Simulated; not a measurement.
Question: All-electron calculation, scalar-relativistic Kohn-Sham, SCAN, spin-polarised, spherical densities, finite nucleus; open shells are filled with parallel spins first (spin-orbit coupling, left out, can overturn this in heavy ions); meta-GGA in the generalised Kohn-Sham scheme; Fermi nuclear charge, rms radius of each element as measured or else 0.836 A^(1/3) + 0.57 fm. Program: a radial shooting solver on a logarithmic mesh with Libxc functionals. Each species is in its NIST ground configuration. Rank Bi+, Po+, At+, Pb+, Fr+, Rn+, Tl+ by radius at which the density is 0.001 e/bohr^3 (bohr), largest first.

Answer: Bi+ 4.31, Po+ 4.31, At+ 4.30, Rn+ 4.25, Pb+ 4.21, Fr+ 4.18, Tl+ 3.93.

Timing: 14 timed runs behind this took 0.34 to 0.58 s of wall time each (median 0.47 s), on one thread (processor not recorded).
